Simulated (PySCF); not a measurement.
From one molecule to another.

First species: C6H7F3O.
Cartesian coordinates in Å at the GFN2-xTB level; atoms count from 1:
```xyz
17
C6H7F3O angstrom
C     -2.0630    0.8725   -0.2824
C     -1.0400   -0.1904   -0.6613
C     -0.7799   -1.2076    0.4743
C      0.6548   -0.9362    0.8167
C      1.1137   -0.0074   -0.0154
C      2.4811    0.6005   -0.0726
F      2.4642    1.9236    0.1457
F      3.0831    0.4137   -1.2549
F      3.2883    0.0695    0.8586
O      0.2229    0.4487   -0.9314
H     -3.0352    0.4124   -0.1293
H     -2.1398    1.6111   -1.0754
H     -1.7552    1.3760    0.6311
H     -1.3421   -0.6836   -1.5913
H     -1.4375   -1.0305    1.3272
H     -0.9209   -2.2398    0.1488
H      1.1984   -1.4205    1.6016
```

Second species: C6H7F3S.
Numbering: `[F:1][C:2]([F:3])([F:4])[S:5][C:6]1=[CH:7][CH2:8][CH2:9][CH2:10]1` (hydrogens: H11 on C7; H12, H13 on C8; H14, H15 on C9; H16, H17 on C10)

Cartesian coordinates in Å at the GFN2-xTB level; atoms count from 1:
```xyz
17
C6H7F3S angstrom
F      3.1461   -0.6602    0.3853
C      2.9074    0.4738   -0.2790
F      4.0431    0.8335   -0.8683
F      2.6158    1.4035    0.6325
S      1.6026    0.2969   -1.5370
C      0.1932   -0.0087   -0.5122
C      0.1226   -0.2746    0.7833
C     -1.3002   -0.4922    1.2054
C     -2.1240   -0.0057    0.0001
C     -1.1492   -0.0119   -1.1873
H      0.9307   -0.3568    1.4863
H     -1.5378    0.0539    2.1186
H     -1.4637   -1.5553    1.4023
H     -2.9934   -0.6328   -0.1836
H     -2.4707    1.0113    0.1827
H     -1.2764    0.8498   -1.8418
H     -1.2532   -0.9126   -1.7972
```

Levels: PBE0/pcSseg-1 for HOMO energy, LUMO energy and HOMO–LUMO gap. Geometries: GFN2-xTB. Each structure is a single optimised conformer of the isolated species, non-relativistic unless stated. Electronic properties by PySCF.

The conformers computed, where there is a choice (atom-mapped SMILES and torsion angles):
- `[CH3:1][C@@H:2]1[CH2:3][CH:4]=[C:5]([C:6]([F:7])([F:8])[F:9])[O:10]1`: C4–C5–C6–F7 -119°

The conformers of `FC(F)(F)SC1=CCCC1` aren't listed.

Values for the first species:

* HOMO energy: -6.82 eV
* LUMO energy: -0.12 eV
* HOMO–LUMO gap: 6.70 eV

(1) Estimate the same properties for the second species, and the change in each.

## Answers

(1) 
```tsv
property	first	second	second less first
HOMO energy	-6.82 eV	-6.68 eV	+0.14 eV
LUMO energy	-0.12 eV	-0.01 eV	+0.11 eV
HOMO–LUMO gap	6.70 eV	6.67 eV	-0.03 eV
```

Run times: of two timed runs behind this (PBE0/pcSseg-1 NMR shielding; inputs of 17 atoms), the shorter took 54 s of wall time and the longer 1.7 min, on one thread (processor not recorded).
